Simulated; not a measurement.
The numbers below are computed, except where a source is named.
Q: These are the eigenvalues of the occupied orbitals of an atom or ion with whole-number occupations (Ry). Level of theory: Dirac Kohn-Sham, BP86, spin-unpolarised, spherical densities, point nucleus (a radial shooting solver on a logarithmic mesh with Libxc functionals).

orbital  eigenvalue
1s1/2     -9704.497
2s1/2     -1850.347
2p1/2     -1786.458
2p3/2     -1418.658
3s1/2     -475.5406
3p1/2     -446.6379
3p3/2     -360.7044
3d3/2     -316.2112
3d5/2     -299.3548
4s1/2     -125.5162
4p1/2     -112.3197
4p3/2     -89.32278
4d3/2     -68.72016
4d5/2     -64.57968
4f5/2     -37.44964
4f7/2     -36.32325
5s1/2     -29.20249
5p1/2     -23.88663
5p3/2     -18.10549
5d3/2     -10.39445
5d5/2      -9.53650
6s1/2      -5.01147
6p1/2      -3.46412
6p3/2      -2.57073
5f5/2      -1.33018
5f7/2      -1.22301

Which element is it, and in what charge state? The configuration may be excited. Open shells, if any, fill j = l - 1/2 first.

A: Z = 97, berkelium, charge +2: Bk2+ in [Rn] 5f9. The list shows which subshells hold electrons but not how many an open one holds; the 1s level, -4852.2 hartree, gives Z - s = 98.5 by -(Z - s)^2/2, which with screening and relativity narrows Z to a few neighbours, and the depths of the outer levels then fix element, charge and occupations together.

Timing: the run behind this took 0.22 s on one thread of Arm Neoverse V2. The host was shared with other jobs.
